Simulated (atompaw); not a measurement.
**Pseudopotential generation for oxygen (O): PAW (atompaw), LDA (PW92), scalar-relativistic.**

| Property | Result |
| --- | --- |
| Element | O (Z = 8) |
| Generator | atompaw 4.2.0.5 |
| Type | PAW |
| Functional | LDA (PW92) |
| Relativity | scalar-relativistic |
| Frozen core | [He] |
| Valence charge | 6 |
| Reference configuration | 2s2 2p3 (charge +1) |
| Partial waves | 2s (bound): rc 2.10 bohr; 2s channel at -1.8 Ry: rc 2.10 bohr; 2p (bound): rc 2.10 bohr; 2p channel at 0.3 Ry: rc 1.90 bohr; 3d channel at -0.2 Ry: rc 2.10 bohr; 3d channel at 0.6 Ry: rc 2.10 bohr |
| Local potential | ultrasoft scheme with l = 3 at 0 Ry, radius 1.65 bohr |
| Core correction | smooth core density matched at 1.20 bohr |
| Augmentation charge | besselshape compensation charge, radius 2.05 bohr; PAW radius 2.10 bohr; waves and projectors: custom rrkj gramschmidtortho |

All-electron outer shells of the reference configuration (LDA (PW92), scalar-relativistic, ld1.x):

```
shell  level (eV)  outermost node (bohr)  outermost maximum (bohr)
   2s      -39.40                   0.28                      0.86
   2p      -24.59                      –                      0.78
```

(1) Does this generation succeed?

Answers

(1) No. atompaw 4.2.0.5 stopped with "atompaw: The overlap operator has at least one negative eigenvalue!": the overlap operator built from these waves and projectors is not positive definite.

The atompaw run behind this lasted 0.41 s of wall time on one thread (processor not recorded).
